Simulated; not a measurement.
# Worked example: a bond strength in C3H2F4 ((1e)-1,3,3,3-tetrafluoro-1-propene)

The species is C3H2F4 (9 atoms), meant as a singlet with charge 0. As SMILES, `F/C=C/C(F)(F)F`. The shape was relaxed beforehand at PBE0/def2-SVP.

```xyz
9

F     0.5955   -2.0636    1.4165
C     0.5534   -1.1627    0.4541
C    -0.2486   -0.1051    0.5124
C    -0.2914    0.9084   -0.5773
F    -1.5170    1.0035   -1.1026
F     0.0306    2.1233   -0.1220
F     0.5517    0.6156   -1.5736
H     1.2349   -1.3799   -0.3737
H    -0.9092    0.0605    1.3662
```

Wanted: the dissociation energy of the F6–C4 bond into doublet F and doublet C3H2F3 (shapes relaxed at PBE0/def2-SVP, no zero-point term). 1 Eh = 2625.50 kJ/mol = 27.2114 eV. Totals in Eh; open shells run unrestricted unless said.

| level | program | C3H2F4 | doublet F | doublet C3H2F3 |
| --- | --- | --- | --- | --- |
| r2SCAN/def2-SVP | unnamed code | -514.246327 | -99.598774 | -414.462085 |
| B3LYP/def2-SVP | unnamed code | -514.477389 | -99.640474 | -414.652300 |
| B2PLYP/def2-SVP, 7 core orbitals frozen | unnamed code | -514.061822 | -99.572184 | -414.301191 |

Task: Work out the dissociation energy at each level.

Result: 
1. r2SCAN/def2-SVP: (-99.598774) + (-414.462085) − (-514.246327) = 0.185468 Eh = 486.9 kJ/mol = 5.05 eV.
2. B3LYP/def2-SVP: (-99.640474) + (-414.652300) − (-514.477389) = 0.184615 Eh = 484.7 kJ/mol = 5.02 eV.
3. B2PLYP/def2-SVP: (-99.572184) + (-414.301191) − (-514.061822) = 0.188447 Eh = 494.8 kJ/mol = 5.13 eV.

The levels span 485 to 495 kJ/mol; no measured value is set beside them. A bond enthalpy at 298 K also holds the loss of zero-point energy and thermal terms.

Time and hardware: 9 timed runs behind this needed 0.16 to 8.4 s of wall time each (median 5.4 s), on one thread of Arm Neoverse V1. Launch command of the longest: `dft run job.yaml --threads 1 --pin off --max-ram 3480MiB --events-out events.jsonl --progress --plain --runs-dir runs`. The hosts were shared with other jobs. The program was a development build.
